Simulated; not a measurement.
Ag14+, configuration [Ar] 3d10 4s1 4p4 (not the ground configuration).

Method: non-relativistic Kohn-Sham, PBE, spin-polarised, spherical densities, point nucleus; open shells are filled with parallel spins first (spin-orbit coupling, left out, can overturn this in heavy ions); relativity is left out, which matters for an element this heavy; computed with a radial shooting solver on a logarithmic mesh with Libxc functionals.

Energy parts (eV):
part                       energy
total                 -139557.095
kinetic                139512.759
electron-nucleus      -321128.662
Hartree                 45717.978
exchange-correlation    -3659.171

Orbitals (lengths in bohr, moments of r in powers of bohr):
orbital  occ.  eigenvalue (eV)      <r^4>      <r>     <r^2>
1s up       1        -24865.35  4.986e-06  0.03239  0.001404
1s down     1        -24864.35  4.986e-06  0.03239  0.001404
2s up       1        -3871.282  0.0009121   0.1404   0.02316
2s down     1        -3870.663  0.0009119   0.1404   0.02316
2p up       3        -3626.542  0.0006019   0.1199   0.01750
2p down     3        -3625.672  0.0006019   0.1199   0.01750
3s up       1        -967.0187    0.04066   0.3787    0.1637
3s down     1        -965.8482    0.04041   0.3784    0.1633
3p up       3        -868.4749    0.03999   0.3700    0.1586
3p down     3        -867.1962    0.03969   0.3696    0.1582
3d up       5        -687.1595    0.03474   0.3408    0.1377
3d down     5        -685.9115    0.03431   0.3402    0.1371
4s up       1        -373.3798     0.8737   0.8396    0.7896
4s down     0        -366.1884     0.8843   0.8405    0.7924
4p up       3        -338.1242      1.002   0.8633    0.8394
4p down     1        -331.0382      1.021   0.8653    0.8446

The highest occupied level is 4p down at -331.04 eV. The configuration is held as typed, so some empty levels lie below it. The spin density at the nucleus is 154.8 e/bohr^3 (1s -0.4, 2s 0.4, 3s -0.1, 4s 154.9). Virial ratio -V/T = 2.00032. The electron density at the nucleus is 7.278e+04 e/bohr^3.

Time and hardware: the run behind this took 0.19 s of wall time on one thread (processor not recorded).
